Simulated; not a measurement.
Species: H$_{2}$BClGe, SMILES `[BH2][Ge][Cl]` (charge 0, multiplicity 3).

Question: Give a relaxed geometry from B3LYP-D3(BJ)/def2-TZVP run with an electronic-structure code.

Answer: This is not unique; one that fits is the end point of this relaxation (other conformers can exist; outside a Z-matrix the atoms follow the SMILES, hydrogens last).
Z-matrix (Å, degrees):
```
B
H 1 1.1832
H 1 1.1862 2 129.90
Ge 1 2.0342 2 116.54 3 -180.00
Cl 4 2.1848 1 115.05 2 179.97
```
